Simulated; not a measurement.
Reactions of CH$_{7}$FSi$_{2}$ (`C[SiH2][SiH2]F`).

Computed with an electronic-structure code on PBE0-D4/def2-TZVP structures; ΔE is electronic, products minus reactants. CCSD(T)/CBS adds triple-zeta CCSD(T) − MP2 to the extrapolated MP2 energy (def2 sets, frozen cores). This one scheme is used for every species. DFT in def2-TZVPP. Elements past krypton have def2 core potentials. For As, Sb, Te outer-core shells are correlated without core-valence functions, which leaves a few kJ/mol of doubt a bond. Scalar relativity is left out up to krypton. One conformer a species, not always the lowest.

```tsv
reaction	ωB97M-V (kJ/mol)	r2SCAN-D4 (kJ/mol)	CCSD(T)/CBS(def2) (kJ/mol)
`C[SiH2][SiH2]F` + `[SiH3][AsH2]` → `C[SiH2][SiH2][AsH2]` + `F[SiH3]`	-12	-11	-14
`C[SiH2][SiH2]F` + `C[Te][SiH2]O` → `C[SiH](C)[SiH2]F` + `O[SiH2][TeH]`	-46	-46	-39
`C[SiH2][SiH2]F` + `NC(F)OCF` → `NC(F)O[SiH2]F` + `C[SiH2]CF`	-140	-130	-139
`C[SiH2][SiH2]F` → `C[SiH3]` + `F[SiH]`	181	215	193
`C[SiH2][SiH2]F` + `OCC1CC1` → `C[SiH2][SiH](O)F` + `CC1CC1`	-191	-191	-193
`C[SiH2][SiH2]F` + H₂O → `C[SiH2][SiH2]O` + H–F	45	45	44
`C[SiH2][SiH2]F` + `[CH3][SbH][SH]` → `C[SiH2][SbH][SH]` + `C[SiH2]F`	-75	-71	-71
`C[SiH2][SiH2]F` + `N[SiH](O)O` → `C[SiH2]N[SiH](O)O` + `F[SiH3]`	-70	-60	-68
`C[SiH2][SiH2]F` + `N[Si]Cl` → `N[SiH2][SiH2]F` + `C[Si]Cl`	84	88	82
`C[SiH2][SiH2]F` + H₂O → `C[SiH2]O` + `F[SiH3]`	-103	-95	-97
```

Largest T1 diagnostic: 0.015, for `F[SiH]`.

Wall times of runs on species here (2 to 15 atoms): PBE0-D4/def2-TZVPP single point (27 runs), 0.15 to 13 s each on 2 to 4 threads, plus one NVIDIA H100 GPU for one of the runs; PBE0-D4/def2-TZVP vibrational analysis (22 runs), 0.8 s to 6.3 min each on 2 to 4 threads. They ran on various AMD EPYC, Arm Neoverse and Intel Xeon processors (where recorded). Some hosts and some GPUs were shared, so the times are rough. The program was a development build.
